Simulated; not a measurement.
An input meant for the cluster Ni2H3⁺ (charge 1, singlet).

```yaml
crystal:
  periodic: [false, false, false]
  atoms:
    - {symbol: Ni, position_ang: [-1.057919, -0.187438, 0.409396]}
    - {symbol: Ni, position_ang: [1.057875, 0.187513, -0.409474]}
    - {symbol: H, position_ang: [-0.201396, 1.023220, -0.051801]}
    - {symbol: H, position_ang: [0.408842, -0.408145, 0.869633]}
    - {symbol: H, position_ang: [-0.207402, -0.615148, -0.817754]}
basis:
  gaussian: {orbitals: def2-TZVP}
total_charge: 1
magnetization: {spin_polarized: true, initial_magnetization: 4}
hamiltonian: {xc: {name: wPBEh}}
output: {forces: true}
```

```sh
$ dft run in.yaml --threads 4 --pin off --events-out ev --progress --plain --max-ram 3916MiB
```

It prints (some lines left out):

```
Functional definition: wPBEh
1024 factors; integrals over basis functions are off by at most 7.1e-4 eV
59 factors; integrals over basis functions are off by at most 8.3e-7 eV
mean field evaluation 1: about -82084.4256 eV, gradient 1.3e2 eV
mean field evaluation 2: about -81264.2860 eV, gradient 5.3e2 eV
mean field evaluation 4: about -82110.9854 eV, gradient 1.9e1 eV
mean field evaluation 8: about -82111.7006 eV, gradient 6.6e-2 eV
mean field evaluation 16: about -82111.8520 eV, gradient 7.8e-3 eV
mean field evaluation 32: about -82112.2416 eV, gradient 4.5e-3 eV
mean field evaluation 64: about -82112.2264 eV, gradient 7.8e-2 eV
mean field evaluation 96: about -82112.4679 eV, gradient 1.3e0 eV
mean field -82112.82956211 eV, -3017.5908283328 hartree, gradient 6.7e-6 eV, S^2 6.010242; 12 other end points of the search recorded, 0 dependent functions left out
reference -82112.82959815 eV, -3017.5908296572 hartree; 31, 27 occupied and 77, 81 virtual orbitals, 1024 factors
Total energy: -82112.82959815 eV, -3017.5908296572 hartree
Atom 0 at    -1.057919    -0.187438     0.409396 Å, force    -0.677731    -0.120061     0.261874 eV/Å
Atom 1 at     1.057875     0.187513    -0.409474 Å, force     0.677623     0.120290    -0.262091 eV/Å
Atom 2 at    -0.201396     1.023220    -0.051801 Å, force    -0.601902     3.057835    -0.155160 eV/Å
Atom 3 at     0.408842    -0.408145     0.869633 Å, force     1.222450    -1.219868     2.599583 eV/Å
Atom 4 at    -0.207402    -0.615148    -0.817754 Å, force    -0.620440    -1.838197    -2.444206 eV/Å
Dipole moment:    -0.000008     0.000010    -0.000014 e Å
```

In this input the spin is set far too high (4 unpaired electrons typed, 0 in the singlet as meant). The run converged. The result belongs to that input, not to the species as meant.

The calculation behind this (5 atoms in its input) needed 31 s of wall time on 4 threads of Arm Neoverse V2. The host was shared, and the program was a development build.
